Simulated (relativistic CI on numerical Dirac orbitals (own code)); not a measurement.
**Calculated levels, Bk80+**

These numbers are calculated, not measured: Dirac-Coulomb-Breit CI, separate exchange-only KLI orbitals for each configuration, QED by a radiative potential, unscaled Slater integrals (own radial code, finite nucleus).

Configuration list (outside the closed core [Ne]): 3s2 3p5, 3s2 3p4 3d, 3s 3p6, 3s 3p5 3d, 3s 3p4 3d2, 3p6 3d, 3s2 3p3 3d 4p, 3s2 3p4 4s, 3s 3p4 3d 4s, 3s2 3p4 4p, 3p6 4s, 3s2 3p4 4d, 3p6 4p, 3s2 3p4 4f, 3s 3p5 4s, 3p5 3d 4p, 3s 3p5 4p, 3s 3p5 4d, 3s 3p5 4f, 3s2 3p4 5s, 3s2 3p3 4s 4p, 3s2 3p4 5p, 3s2 3p4 5d, 3s2 3p4 5f, 3s2 3p4 5g, 3s 3p4 4s2, 3s 3p5 5s, 3s2 3p4 6s, 3s2 3p3 3d2, 3s2 3p2 3d3, 3s 3p3 3d3, 3s2 3p2 3d2 4s, 3s2 3p2 3d2 4p, 3s2 3p2 3d2 4d, 3p5 3d2, 3p4 3d3, 3p4 3d2 4s, 3p4 3d2 4p, 3p4 3d2 4d, 3s2 3p3 3d 4s, 3s 3p3 3d2 4s, 3s2 3p2 3d 4s2, 3s2 3p2 3d 4s 4p, 3s2 3p2 3d 4s 4d, 3p5 3d 4s, 3p4 3d 4s2, 3p4 3d 4s 4p, 3p4 3d 4s 4d, 3s2 3p3 4s2, 3s 3p3 3d 4s2, 3s2 3p2 4s2 4p, 3s2 3p2 4s2 4d, 3s2 3p3 4p2, 3s2 3p2 3d 4p2, 3s 3p3 3d 4p2, 3s2 3p2 4s 4p2, 3s2 3p2 4p3, 3s2 3p2 4p2 4d. Double excitations out of closed p, d and f shells are left out; levels of such configurations are missing from the list, as are those of other unlisted configurations, and high levels can miss mixing partners. These lack a partner that the ground configuration has and come out too high: 3s2 3p4 4f, 3s 3p5 4p, 3s 3p5 4d, 3s 3p5 4f, 3s2 3p4 5s.

The lowest level is 3s2 3p5 2P°_3/2, with 100 % of that term; Hund's rules for 3s2 3p5 give 2P° with J = 3/2, in agreement.

```csv
No.,Configuration,Term,J,E (10³ cm⁻¹),%,Next component (%)
1,3s2 3p5,2P°,3/2,0.0,100,
2,3p4(1D) 3d,2D,3/2,2710.6,34,34 4D
3,3p4(3P) 3d,4D,5/2,2790.7,32,28 2F
4,3p4(3P) 3d,4P,1/2,2799.8,53,24 2P
5,3p4(3P) 3d,2F,7/2,2806.2,38,30 2G
6,3p4(1S) 3d,2D,3/2,3045.6,65,19 4F
7,3p4(1D) 3d,2F,7/2,4952.5,49,41 4D
8,3p4(3P) 3d,4F,9/2,4968.3,67,33 2G
9,3p4(3P) 3d,2P,1/2,5081.8,63,21 2S
10,3p4(1S) 3d,2D,5/2,5310.7,56,21 4P
11,3p4(3P) 3d,2P,3/2,5389.0,44,33 2D
12,3p4(3P) 3d,2D,5/2,5434.2,63,18 4D
13,3p3(2P°) 3d2(3F),4F°,3/2,5592.9,28,25 2D°
14,3s2 3p3 3d2,2F°,5/2,5670.7,24,23 4F°
15,3p3(2P°) 3d2(3F),2G°,7/2,5677.1,27,21 2F°
16,3p3(2P°) 3d2(3F),4D°,1/2,5678.0,48,28 2P°
17,3p3(2P°) 3d2(1S),2P°,3/2,5980.3,23,20 2D°
18,3p3(2P°) 3d2(3F),4G°,9/2,7793.9,33,17 2G°
19,3s2 3p3 3d2,2F°,7/2,7853.6,22,22 4F°
20,3p3(2P°) 3d2(3F),4D°,3/2,7986.9,34,19 2D°
21,3p3(2P°) 3d2(3F),2F°,5/2,7990.6,24,18 4D°
22,3p3(2D°) 3d2(3P),4P°,1/2,7992.2,41,22 2S°
23,3p3(2P°) 3d2(1G),2H°,11/2,7996.7,42,31 4G°
24,3p3(2P°) 3d2(3P),4D°,5/2,7998.9,27,18 4P°
25,3s2 3p3 3d2,2F°,7/2,8058.5,31,28 2G°
26,3p3(2P°) 3d2(1G),2G°,7/2,8196.7,24,21 2F°
27,3p3(2P°) 3d2(3P),2D°,5/2,8199.9,26,20 4F°
28,3p3(2P°) 3d2(3P),2P°,3/2,8245.5,23,18 4P°
29,3p3(2P°) 3d2(1G),2G°,9/2,8262.2,39,25 2H°
30,3p3(2P°) 3d2(3P),2D°,3/2,8349.3,26,25 4F°
```

Energies count from the lowest computed level; ° marks odd parity. Percentages are summed over parent terms; the parents shown are those of the largest component, closed shells are left out there.

The mean weight of the leading LS term, summed over parents, in these 30 levels is 40 %, and that of the leading jj configuration (from the same eigenvectors) 99 %, so jj coupling describes them better and the LS labels are nominal.

At this charge energies of transitions that change n are usually good to better than 1 %, and those within a shell (Δn = 0) to a few per cent.

LS names give the leading component of a level, which can be under half, so a name can repeat, a term be missing and a line seem to break the LS rules.

Run time: the run behind this took 13 s of wall time on one thread of AMD EPYC 7R43 (Zen 3). The host was shared, so the time is rough.
